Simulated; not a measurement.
All-electron atom: Lr54+ in [Kr] 4d10 4f3.

Calculated with a radial shooting solver on a logarithmic mesh with Libxc functionals: Dirac Kohn-Sham, PBE, spin-unpolarised, spherical densities, finite nucleus; open shells fill j = l - 1/2 first; Fermi nuclear charge, rms radius 5.95 fm (estimated from 0.836 A^(1/3) + 0.57 fm).

Energy parts (eV):
part                       energy
total                  -970604.82
kinetic                1293519.60
electron-nucleus      -2457563.17
Hartree                 206500.95
exchange-correlation    -13062.20

Orbitals (lengths in bohr, moments of r in powers of bohr):
orbital  occ.  eigenvalue (eV)  <1/r>
1s1/2       2        -155962.0  152.6
2s1/2       2        -32638.64  39.73
2p1/2       2        -31742.94  39.88
2p3/2       4        -24910.22  26.02
3s1/2       2        -10475.26  14.31
3p1/2       2        -10058.13  14.25
3p3/2       4        -8415.303  10.57
3d3/2       4        -7770.004  10.45
3d5/2       6        -7460.990  9.813
4s1/2       2        -4544.159  6.480
4p1/2       2        -4350.725  6.398
4p3/2       4        -3835.572  5.137
4d3/2       4        -3538.713  5.002
4d5/2       6        -3442.590  4.777
4f5/2       3        -3082.351  4.590
4f7/2       0        -3052.171  4.506

The highest occupied level is 4f5/2 at -3082.4 eV. Summed over all electrons, <r^2> = 2.062 bohr^2, which gives a Langevin (diamagnetic) susceptibility term of -1.63 x 10^-6 cm^3/mol. The density falls to 0.001 e/bohr^3 at r = 0.81 bohr. For comparison, the ionisation energy in NIST's Atomic Spectra Database is 3060 eV (theoretical). In exact Kohn-Sham theory the highest level is minus the ionisation energy, but local and semilocal functionals leave it too shallow, through self-interaction and a potential that decays too fast; potentials with the right tail come closer. The electron density at the nucleus is 1.571e+07 e/bohr^3.

Beside tabulated values, note that spin-unpolarised runs miss the spin-polarisation part of the exchange energy of open shells.

Cost: the run behind this took 0.12 s (wall time) on one thread (processor not recorded).
